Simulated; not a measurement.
Valence configurations of Ts I (all share [Rn]). All-electron calculation, scalar-relativistic Kohn-Sham, SCAN, spin-polarised, spherical densities, finite nucleus; open shells are filled with parallel spins first (spin-orbit coupling, left out, can overturn this in heavy ions); meta-GGA in the generalised Kohn-Sham scheme; Fermi nuclear charge, rms radius 6.13 fm (estimated from 0.836 A^(1/3) + 0.57 fm). Program: a radial shooting solver on a logarithmic mesh with Libxc functionals. Energies are relative to 5f14 6d10 7s2 7p5; eigenvalues in eV for spin up.

valence                E (eV)  moment (Bohr magnetons)    e(5f)    e(6d)   e(7p)    e(7s)
5f14 6d10 7s2 7p5       0.000                        1  -140.90  -31.509  -6.868  -24.871
5f13 6d10 7s2 7p6      140.29                        1  -153.94  -36.470  -7.427  -27.116
5f13.5 6d10 7s2 7p5.5  68.848                        1  -147.44  -34.018  -7.190  -26.057
5f14 6d10 7s1 7p6      19.042                        1  -143.17  -33.477  -7.471  -26.382
5f14 6d9.5 7s2 7p5.5   13.012                        1  -143.37  -33.419  -7.162  -25.885
5f14 6d10 7s1.5 7p5.5   9.366                        1  -142.04  -32.491  -7.156  -25.608
5f14 6d9 7s2 7p6       26.424                        1  -145.79  -35.252  -7.413  -26.817

A standard periodic table (an extrapolation for this element) lists [Rn] 5f14 6d10 7s2 7p5 as the ground configuration; this level of theory agrees among the configurations tried. The energies are those of spherical high-spin densities, not of single terms.

Time and hardware: 7 timed runs behind this took 0.54 to 0.73 s of wall time each (median 0.63 s), on one thread (processor not recorded).
